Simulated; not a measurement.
N II, 6 electrons, occupied as [He] 2s2 2p1 3d1 (not the ground configuration). All-electron calculation, scalar-relativistic Kohn-Sham, PBE, spin-unpolarised, spherical densities, point nucleus. Program: a radial shooting solver on a logarithmic mesh with Libxc functionals.

Normalised radial functions P(r) = r R(r), r in bohr:

r              2s
0.00719    0.0625
0.008106   0.0700
0.009213   0.0789
0.01039    0.0882
0.01171    0.0985
0.01331    0.1107
0.01501    0.1233
0.01692    0.1371
0.01923    0.1532
0.02169    0.1697
0.02445    0.1875
0.02779    0.2080
0.03133    0.2285
0.03561    0.2516
0.04015    0.2743
0.04527    0.2977
0.05145    0.3230
0.05801    0.3465
0.06541    0.3691
0.07434    0.3914
0.08382    0.4095
0.0945     0.4236
0.1074     0.4328
0.1211     0.4342
0.1365     0.4268
0.1552     0.4074
0.175      0.3763
0.1973     0.3312
0.2242     0.2662
0.2528     0.1884
0.285      0.0943
0.324     -0.0229
0.3653    -0.1464
0.4151    -0.2887
0.4681    -0.4268
0.5278    -0.5633
0.5998    -0.6996
0.6763    -0.8101
0.7625    -0.8955
0.8667    -0.9506
0.9771    -0.9634
1.102     -0.9368
1.252     -0.8676
1.412     -0.7712
1.592     -0.6540
1.809     -0.5191
2.04      -0.3954
2.3       -0.2840
2.614     -0.1856
2.947     -0.1156
3.323     -0.0667
3.777     -0.0338
4.258     -0.0162
4.84      -0.0065
5.457     -0.0024
6.153     -0.0008
6.993     -0.0002
7.884     0.0000
8.89      0.0000
10.1      0.0000
11.39     0.0000
12.84     0.0000
14.6      0.0000
16.46     0.0000

2s: eigenvalue -42.649 eV, 1 radial node at r = 0.316 bohr, <r> = 1.18 bohr, 90 % of the charge inside 1.84 bohr.

The run behind this took 0.06 s on one thread (processor not recorded).
